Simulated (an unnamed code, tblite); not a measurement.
Series CuX(NCMe): gap (eV) at several levels, gas phase, relaxed structures; the unnamed code, xTB through tblite. Singlets are spin-restricted. Names give formal oxidation states. A dash marks a value that wasn't run or was left out as unsound. The structures are stationary points that may keep the symmetry of their start.

```
                         species    state            geometry  GFN1-xTB  PBE-D4/def2-SVP  PBE-D4/def2-TZVP  B3LYP-D4/6-31G  PBE0-D4/def2-SVP  PBE0-D4/def2-TZVPD
            Cu(NCMe)F (C2H3CuFN)  singlet     PBE-D4/def2-SVP      2.28             3.30              3.55               –              5.48                5.64
          Cu(NCMe)Cl (C2H3ClCuN)  singlet   B3LYP-D4/def2-SVP      2.82             3.22              3.42            4.92              5.36                5.63
         Cu(NCMe)(SH) (C2H4CuNS)  singlet     PBE-D4/def2-SVP      2.06             2.34              2.47            4.13              4.19                4.37
        Cu(NCMe)(NH2) (C2H5CuN2)  singlet     PBE-D4/def2-SVP      1.44             2.05              2.26            3.77              3.91                4.22
        Cu(NCMe)(OMe) (C3H6CuNO)  singlet  r2SCAN-D4/def2-SVP      2.15             2.35              2.47            4.09              4.37                   –
        Cu(NCMe)(SMe) (C3H6CuNS)  singlet  r2SCAN-D4/def2-SVP      1.95             2.09              2.16            3.79              3.90                4.00
Cu(NCMe)(N(SiH3)2) (C2H9CuN2Si2)  singlet  r2SCAN-D4/def2-SVP      2.27             2.76              2.80               –              4.79                   –
```

Question: Estimate the rows for Cu(NCMe)H (C2H4CuN) (singlet, B3LYP-D4/def2-SVP geometry); Cu(NCMe)(OH) (C2H4CuNO) (singlet, r2SCAN-D4/def2-SVP geometry); Cu(NCMe)(OtBu) (C6H12CuNO) (singlet, PBE-D4/def2-SVP geometry).

Answer: 
```
                   species    state            geometry  GFN1-xTB  PBE-D4/def2-SVP  PBE-D4/def2-TZVP  B3LYP-D4/6-31G  PBE0-D4/def2-SVP  PBE0-D4/def2-TZVPD
       Cu(NCMe)H (C2H4CuN)  singlet   B3LYP-D4/def2-SVP      2.52             3.03              3.10            4.28              4.93                4.92
   Cu(NCMe)(OH) (C2H4CuNO)  singlet  r2SCAN-D4/def2-SVP      2.25             2.59              2.85               –              4.72                5.09
Cu(NCMe)(OtBu) (C6H12CuNO)  singlet     PBE-D4/def2-SVP      2.15             2.40              2.50            4.10              4.45                   –
```

Over the 5 species that have every level, the mean is 2.16 at GFN1-xTB, 2.54 at PBE-D4/def2-SVP, 2.68 at PBE-D4/def2-TZVP, 4.18 at B3LYP-D4/6-31G, 4.46 at PBE0-D4/def2-SVP, 4.63 at PBE0-D4/def2-TZVPD. Orbital gaps grow with the share of exact exchange and aren't one observable across functionals.

Time and hardware: timed runs on various Arm Neoverse and Intel Xeon processors. Of these: B3LYP-D4/6-31G single point in the unnamed code (7 runs, 8 to 21 atoms), 0.65 to 3.4 s each on 4 threads; PBE0-D4/def2-TZVP single point in the unnamed code (10 runs, 8 to 21 atoms), 1.4 to 19 s each on 4 threads; PBE-D4/def2-TZVP single point in the unnamed code (31 runs, 8 to 21 atoms), 1 to 41 s each on 4 threads; B3LYP-D4/def2-SVP relaxation in the unnamed code (2 runs, 8 atoms), 6.5 to 11 s each on 4 threads; r2SCAN-D4/def2-SVP relaxation in the unnamed code (4 runs, 9 to 16 atoms), 13 to 28 s each on 4 threads. Each time covers all that its run computed. The hosts were shared with other jobs. The unnamed code was a development build.
